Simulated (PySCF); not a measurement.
[Dy(CO)2]3+ at several levels of theory

Computed with PySCF 2.14.0 (density fitting, no spin-orbit coupling) at the geometry relaxed with TPSS:

```xyz
5
[Dy(CO)2]3+ (singlet in the valence; each metal's 4f electrons, 9 of them, lie in its core potential, out of spins and levels)
Dy    1.1949   -0.0960    0.0000
C    -0.2022    0.0162    2.1735
O    -0.7972    0.0641    3.1256
C    -0.2022    0.0162   -2.1735
O    -0.7972    0.0641   -3.1256
```

| level | basis | state | HOMO (eV) | gap (eV) | charge on Dy1 (e) | population of f-type functions on Dy1 (polarisation alone where 4f lies in the core) | dipole about the centre of mass (D) | largest force component (eV/Å) |
| --- | --- | --- | --- | --- | --- | --- | --- | --- |
| TPSS | Dy lcecp-1-SVP with ECP55, C def2-SVP, O def2-SVP | singlet | -26.21 | 5.44 | 2.36 | 0.01 | 1.13 | 0.00 |
| PBE | the same | singlet | -26.06 | 5.06 | 2.29 | 0.01 | 0.92 | 0.35 |
| TPSS | Dy lcecp-1-TZVP with ECP55, C def2-TZVP, O def2-TZVP | singlet | -26.09 | 5.39 | 2.39 | 0.01 | 1.08 | 0.54 |

In the lcecp rows the 4f levels are missing from HOMO and gap, and the state counts the valence alone.

Charges are Mulliken's, which hang on the basis. The relaxation used the grid (50, 194), these runs (75, 302) or, all-electron (x2c bases, spin-free X2C Hamiltonian), (99, 590).

Question: A further run in the first row's basis gives HOMO (eV) -26.00, gap (eV) 5.10, charge on Dy1 (e) 2.30, population of f-type functions on Dy1 (polarisation alone where 4f lies in the core) 0.01, dipole about the centre of mass (D) 0.95, largest force component (eV/Å) 0.58. Which level was it?
A. BP86
B. revPBE
C. B3LYP

Answer: B. The others give HOMO -27.53 eV (B3LYP); -26.17 eV (BP86).

In the first row's basis the gap widens with exact exchange: 5.1 to 5.4 eV for PBE, revPBE, BP86, TPSS (none); 7.1 eV for B3LYP (a fixed share).

No frequency check is given that shows the relaxed geometry to be a minimum. An lcecp potential fixes the number of 4f electrons, so in runs with it no electron can move into or out of that shell.

Cost: 5 timed runs behind this (inputs of 5 atoms) took 5.1 to 27 s of wall time each (median 5.7 s), on 2 threads of Intel Xeon Platinum 8259CL (Skylake/Cascade Lake). The hosts were shared with other jobs, which can slow a run.
